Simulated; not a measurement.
Polarisability of the rutherfordium ion Rf4+, [Rn] 5f14, at imaginary frequency. All-electron calculation, scalar-relativistic Kohn-Sham, LB94 model potential, spin-polarised, spherical densities, finite nucleus; Fermi nuclear charge, rms radius 5.95 fm (estimated from 0.836 A^(1/3) + 0.57 fm). Program: a radial shooting solver on a logarithmic mesh with Libxc functionals. Response by self-consistent Sternheimer equations with the Hartree and adiabatic LDA kernel, the relativistic mass of each level held fixed and spin-orbit coupling left out.

| w (hartree) | alpha1(iw) (bohr^3) | alpha2(iw) (bohr^5) |
|---|---|---|
| 0.00266 | 4.463 | 7.189 |
| 0.0143 | 4.463 | 7.189 |
| 0.0360 | 4.461 | 7.188 |
| 0.0697 | 4.454 | 7.182 |
| 0.118 | 4.437 | 7.169 |
| 0.186 | 4.398 | 7.138 |
| 0.280 | 4.319 | 7.074 |
| 0.413 | 4.169 | 6.946 |
| 0.605 | 3.900 | 6.693 |
| 0.892 | 3.456 | 6.214 |
| 1.35 | 2.801 | 5.366 |
| 2.12 | 1.982 | 4.050 |
| 3.59 | 1.153 | 2.427 |
| 6.94 | 0.4897 | 1.008 |
| 17.5 | 0.1154 | 0.2199 |

Static values: alpha1 = 4.463 bohr^3 (0.6614 angstrom^3; uncoupled 9.230), alpha2 = 7.189 bohr^5, alpha3 = 42.77 bohr^7. C6 = 28.55, C8 = 261.1, triple-dipole C9 = 88.84 atomic units. One-pole (London) frequency 4 C6 / (3 alpha1^2) = 1.911 hartree, against 2.412 for minus the highest occupied eigenvalue.

The calculation behind this took 1.9 s (wall time) on one thread (processor not recorded).
